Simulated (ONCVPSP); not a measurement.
Ga: ONCV pseudisation with PBE, scalar-relativistic reference atom.

gallium (Ga), optimised norm-conserving Vanderbilt (ONCV), made with ONCVPSP 4.0.1 (PBE, scalar-relativistic). Core [Ne], reference 3s2 3p6 3d10 4s2 4p0.5 (charge +0.5). Waves: 3s+4s: rc 1.25 bohr, ncon 4, nbas 8, qcut 10.8 1/bohr, 2 projectors; 3p+4p: rc 1.20 bohr, ncon 4, nbas 7, qcut 13 1/bohr, 2 projectors; 3d: rc 1.15 bohr, ncon 4, nbas 8, qcut 16.5 1/bohr, 2 projectors, debl 1.2 Ha; f scattering state at 0.12 Ha: rc 1.10 bohr, ncon 4, nbas 8, qcut 10.9 1/bohr, 2 projectors, debl 3.5 Ha. Local part: polynomial inside 0.80 bohr (lpopt 5, dvloc0 3 Ha). Core correction: none.

All-electron outer shells of the reference configuration (PBE, scalar-relativistic, ld1.x):

```
shell  level (eV)  outermost node (bohr)  outermost maximum (bohr)
   2s    -1266.16                   0.07                      0.18
   2p    -1102.67                      –                      0.15
   3s     -151.96                   0.27                      0.56
   3p     -102.70                   0.24                      0.56
   3d      -22.99                      –                      0.53
   4s      -12.43                   0.81                      1.87
   4p       -5.62                   0.87                      2.41
```

What the tests gave:

```
Cutoffs needed           : 93 Ha and 105 Ha (the cutoffs (Ha) at which the residual kinetic energy of the hardest occupied pseudo-wave falls to 1 and 0.1 mHa per electron)
Ghost test               : no bound ghost flagged; no localised positive-energy state flagged
Largest excitation error : -62 meV (all-electron minus pseudo) for 3s2 3p5 3d10 4s2 4p1, out of 4 test configurations
```

Generation and tests took about 5.5 s on one core of a shared server CPU.
